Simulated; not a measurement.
Excited configurations of No I: one electron is placed in a higher orbital outside [Rn] 5f14 7s1. The ground configuration is [Rn] 5f14 7s2. Calculated with a radial shooting solver on a logarithmic mesh with Libxc functionals: scalar-relativistic Kohn-Sham, LDA (Slater exchange, Perdew-Wang correlation), spin-unpolarised, spherical densities, finite nucleus; Fermi nuclear charge, rms radius 5.9 fm (estimated from 0.836 A^(1/3) + 0.57 fm). Excitation = E - E(ground); binding = E(ion) - E, where the ion is the core of charge +1; n* = 1/sqrt(2 binding) in atomic units, and the quantum defect is n - n*.

outer orbital  excitation (eV)  binding (eV)     n*  quantum defect  eigenvalue (eV)  <r> (bohr)
6d                       3.889         3.251  2.046           3.954           -0.760       4.385
6f                       6.219         0.922  3.842           2.158           -0.435       17.12
7p                       3.664         3.476  1.978           5.022           -1.728       5.747
7d                       5.712         1.428  3.087           3.913           -0.717       12.18
7f                       6.498         0.642  4.603           2.397           -0.370       28.89

The Delta-SCF ionisation energy is 7.141 eV (NIST Atomic Spectra Database: 6.626 eV, measured). Self-interaction in the functional shifts the binding energies and quantum defects, so they are the method's values and not measured ones. Spin polarisation and multiplet splitting are left out, so open shells lie too high by an amount that depends on their filling.

Beside tabulated values, note that spin-unpolarised runs miss the spin-polarisation part of the exchange energy of open shells, and scalar-relativistic runs lack spin-orbit coupling.

Timing: 7 timed runs behind this took 0.16 to 0.2 s of wall time each (median 0.18 s), on one thread (processor not recorded).
